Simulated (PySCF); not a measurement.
Al(H)2(Me)(OH2) (CH7AlO), SMILES O.[CH3][AlH2] (of its parts, which are bonded in the computed structure), neutral, multiplicity 1.

Geometry optimised at B3LYP-D3(BJ)/def2-SVP.

All values below come from IEF-PCM-PBE0/def2-SVP in PySCF.

The values are the electrostatic part of the solvation free energy, E(continuum) − E(gas) at the gas-phase geometry, in a cavity of scaled van der Waals radii (PySCF's table); cavitation and dispersion terms are not included. A continuum can't describe solvent molecules that bind to the metal. In vacuum the orbital gap is 7.05 eV. The dipole moment in vacuum is 4.50 D.

### Question
Estimate the values in water (ε = 78.36), 1-octanol (ε = 9.86), acetonitrile (ε = 35.69). (Estimate from the structure and the level; the computed values follow.)

### Answer

```csv
solvent,ε,ΔG(elec) (kcal/mol),dipole (D),gap (eV)
water,78.36,-12.8,5.25,8.07
1-octanol,9.86,-11.2,5.16,7.98
acetonitrile,35.69,-12.5,5.24,8.05
```
